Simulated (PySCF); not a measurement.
## Dipole polarisabilities along the noble gases, charge +1

Calculated with PySCF 2.14 for the ground configurations, without spin-orbit coupling: coupled response for Hartree-Fock and DFT. Mean α in bohr³, C₆ of like pairs in atomic units.

```json
{"species": "Ne⁺ [He] 2s2 2p5 (aug-cc-pCVTZ-DK, spin-free X2C)", "α UHF": "1.239", "α PBE": "1.377", "α PBE0": "1.331", "C₆ UHF": "2.156", "C₆ PBE": "2.461", "C₆ PBE0": "2.359"}
{"species": "Ar⁺ [Ne] 3s2 3p5 (aug-cc-pCVTZ-DK, spin-free X2C)", "α UHF": "6.791", "α PBE": "7.048", "α PBE0": "6.925", "C₆ UHF": "30.63", "C₆ PBE": "32.02", "C₆ PBE0": "31.33"}
{"species": "Xe⁺ [Kr] 4d10 5s2 5p5 (aug-cc-pwCVTZ-PP with ECP28MDF, ECP)", "α UHF": "17.83", "α PBE": "18.43", "α PBE0": "18.09", "C₆ UHF": "155.2", "C₆ PBE": "161.0", "C₆ PBE0": "157.6"}
{"species": "Rn⁺ [Xe] 4f14 5d10 6s2 6p5 (aug-cc-pwCVTZ-DK3, spin-free X2C)", "α UHF": "21.58", "α PBE": "22.56", "α PBE0": "22.05", "C₆ UHF": "219.7", "C₆ PBE": "230.8", "C₆ PBE0": "224.8"}
```

Problem. Fill in the row of Kr⁺ [Ar] 3d10 4s2 4p5 (aug-cc-pwCVTZ-PP with ECP10MDF, ECP).

Solution. α UHF 10.59; α PBE 11.13; α PBE0 10.88; C₆ UHF 65.38; C₆ PBE 69.35; C₆ PBE0 67.51.

The values depend on the diffuse functions of the basis.
